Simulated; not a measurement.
System: CH3N, charge 0, singlet.
wB97X-D3(BJ)/def2-SVP geometry:
```
C
N 1 1.2687
H 1 1.1121 2 133.33
H 1 1.2032 3 108.15 2 151.16
H 4 1.1029 1 62.72 3 99.73
```

Hartree-Fock and CCSD(T) correlation energies in hartree. Open shells are spin-unrestricted; no spin-orbit coupling. Correlated methods leave the cores frozen. No relativity. The T1 diagnostic of CH3N (saddle point or complex, singlet) reaches 0.028 in the sets run. The restricted determinant of CH3N (saddle point or complex, singlet) is unstable towards broken spin symmetry in at least one set run.

```
basis    X      E(HF)  E(corr, CCSD(T))
-------  -  ---------  ----------------
cc-pVTZ  3  -93.90280          -0.40619
cc-pVQZ  4  -93.90999          -0.42833
cc-pV5Z  5  -93.91182          withheld
```

Task: Fit E(corr) = E∞ + A/X³ to X = 3 and 4, predict X = 5, and compare with the run.

Result: A = (-0.40619 - (-0.42833))/(1/27 - 1/64) = 1.0340; E∞ = -0.42833 - A/64 = -0.44449; at X = 5, E∞ + A/125 = -0.43621. The run gave -0.43568, 0.53 mEh above the prediction. The same form on X = 4 and 5 gives E∞ = -0.44339, 1.09 mEh above the first estimate.
